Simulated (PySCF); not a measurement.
Estimate the missing entries of this data sheet.

Compound: C₆H₈O.
InChI=1S/C6H8O/c1-2-5-3-6(5)4-7/h2,7H,1,3-4H2

Conformer (atom-mapped SMILES and torsion angles): `[CH2:1]=[CH:2][C:3]1=[C:4]([CH2:5][OH:6])[CH2:7]1`: C1–C2–C3–C4 -179°, C3–C4–C5–O6 -156°, H–O6–C5–C4 -44°.

| property | level | value |
| --- | --- | --- |
| point group of the GFN2-xTB geometry | GFN2-xTB | ? |
| rotational constants A, B, C of the GFN2-xTB geometry | GFN2-xTB | ? |
| dipole moment | PBE0/def2-SVPD | 1.59 D |
| HOMO energy | PBE0/def2-SVPD | -6.50 eV |
| LUMO energy | PBE0/def2-SVPD | ? |
| lowest singlet excitation | TDDFT PBE0/def2-SVPD | ? |
| lowest triplet excitation (Tamm–Dancoff) | TDA PBE0/def2-SVPD | 2.82 eV |
| static isotropic polarisability | PBE0/def2-SVPD | 82.3 au |
| electronic spatial extent ⟨r²⟩ about the centre of nuclear charge | PBE0/def2-SVPD | ? |
| 13C chemical shifts (computed TMS as zero) by class | GIAO PBE0/pcSseg-1 | ? |
| 1H chemical shifts (computed TMS as zero) by class | GIAO PBE0/pcSseg-1 | ? |
| isotropic shieldings of nuclei other than C and H, by class | GIAO PBE0/pcSseg-1 | 309 (1 O) ppm |

The electronic properties come from PySCF, for the isolated species, density fitting. One conformer (not necessarily the lowest) at the GFN2-xTB geometry, without solvent or vibrations. NMR classes are plain means over equivalent atoms (diastereotopic ones count apart unless rotation or inversion swaps them), as if these changed places fast; in this geometry the members of some classes differ.

**Question.** What is the point group of the GFN2-xTB geometry?

**Answer.** C1.

**Question.** Give the 1H chemical shifts (computed TMS as zero) by class.

**Answer.** 7.02 (1 H), 5.95 (1 H), 5.84 (1 H), 5.17 (2 H), 1.08 (2 H), 0.71 (1 H) ppm.

**Question.** The lowest singlet excitation?

**Answer.** 4.98 eV (249 nm, f = 0.452).

**Question.** Give the 13C chemical shifts (computed TMS as zero) by class.

**Answer.** 130.9 (1 C), 130.6 (1 C), 125.9 (1 C), 114.6 (1 C), 62.6 (1 C), 7.9 (1 C) ppm.

**Question.** Give the electronic spatial extent ⟨r²⟩ about the centre of nuclear charge.

**Answer.** 1034 bohr².

**Question.** What is the LUMO energy?

**Answer.** -1.15 eV.

**Question.** The rotational constants A, B, C of the GFN2-xTB geometry?

**Answer.** 9.245, 1.231, 1.113 GHz.

No computed singlet falls in the visible range (750 to 380 nm, 1.65 to 3.26 eV); S1 lies 1.72 eV above its blue end. In atomic units the dipole is 0.62 e·bohr (1 au = 2.5417 D). With B = h/(8π²I), that is 505.379 GHz u Å² over I, the principal moments of inertia are 54.7, 410.6 and 454.1 u Å² (most abundant isotopes); the inertial defect Ic − Ia − Ib is -11.2 u Å² (zero for a rigid planar frame, negative otherwise). The principal polarisabilities are 53.4, 71.6 and 121.8 au; their mean is the isotropic value. A dipole of 1.59 D is allowed in C1, and pure rotational transitions are dipole-allowed. The polarisability is 12.19 Å³ as a volume (1 au = 0.148185 Å³), or 1.58 au for each of the 52 electrons.

Wall time of the runs with 15 atoms in the input: PBE0/pcSseg-1 NMR shielding, 26 s; TDDFT PBE0/def2-SVPD, 42 s. They ran on one thread of Arm Neoverse N1. The times give a sense of scale, and aren't a controlled comparison. The hosts were shared with other jobs, which can slow a run.
